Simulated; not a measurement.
All-electron atom: Pu IV in [Rn] 5f5.

All-electron calculation, Dirac Kohn-Sham, PBE, spin-unpolarised, spherical densities, finite nucleus; open shells fill j = l - 1/2 first; Fermi nuclear charge, rms radius 5.8948 fm. Program: a radial shooting solver on a logarithmic mesh with Libxc functionals.

Energy parts (hartree):
| part | energy |
|---|---|
| total | -29668.3225 |
| kinetic | 36704.7784 |
| electron-nucleus | -76826.4284 |
| Hartree | 10950.6574 |
| exchange-correlation | -497.3300 |

Orbitals (lengths in bohr, moments of r in powers of bohr):
orbital,occ.,eigenvalue (hartree),<1/r>,<r^2>,small-component weight
1s1/2,2,-4479.584,127.3,0.0002466,1.34e-01
2s1/2,2,-844.3018,32.34,0.003618,3.17e-02
2p1/2,2,-815.7568,32.34,0.002477,3.19e-02
2p3/2,4,-659.1763,23.36,0.003639,2.67e-02
3s1/2,2,-215.3065,11.75,0.02341,1.09e-02
3p1/2,2,-202.0863,11.66,0.02096,1.09e-02
3p3/2,4,-165.8061,9.287,0.02705,9.36e-03
3d3/2,4,-144.6573,9.191,0.02024,9.26e-03
3d5/2,6,-137.3825,8.722,0.02186,8.88e-03
4s1/2,2,-56.23233,5.039,0.1081,3.99e-03
4p1/2,2,-50.19054,4.932,0.1074,3.90e-03
4p3/2,4,-40.62903,4.116,0.1344,3.31e-03
4d3/2,4,-30.95784,3.938,0.1330,3.10e-03
4d5/2,6,-29.21061,3.774,0.1415,2.96e-03
4f5/2,6,-16.48833,3.515,0.1335,2.62e-03
4f7/2,8,-16.02449,3.453,0.1376,2.56e-03
5s1/2,2,-13.30845,2.251,0.4584,1.31e-03
5p1/2,2,-10.91678,2.140,0.4952,1.21e-03
5p3/2,4,-8.59508,1.835,0.6200,1.01e-03
5d3/2,4,-5.07429,1.614,0.7767,8.10e-04
5d5/2,6,-4.72814,1.551,0.8299,7.65e-04
6s1/2,2,-2.74303,0.9510,2.201,3.22e-04
6p1/2,2,-2.03848,0.8472,2.720,2.60e-04
6p3/2,4,-1.65000,0.7241,3.544,2.00e-04
5f5/2,5,-1.04616,1.032,2.000,3.65e-04
5f7/2,0,-1.00475,1.006,2.109,3.49e-04

The highest occupied level is 5f5/2 at -28.468 eV. The electron density at the nucleus is 7.244e+06 e/bohr^3. Summed over all electrons, <r^2> = 51.18 bohr^2, which gives a Langevin (diamagnetic) susceptibility term of -40.5 x 10^-6 cm^3/mol. For comparison, the ionisation energy in NIST's Atomic Spectra Database is 35.0 eV (semi-empirical). In exact Kohn-Sham theory the highest level is minus the ionisation energy, but local and semilocal functionals leave it too shallow, through self-interaction and a potential that decays too fast; potentials with the right tail come closer.

Beside tabulated values, note that spin-unpolarised runs miss the spin-polarisation part of the exchange energy of open shells.

Timing: the run behind this took 0.2 s of wall time on one thread (processor not recorded).
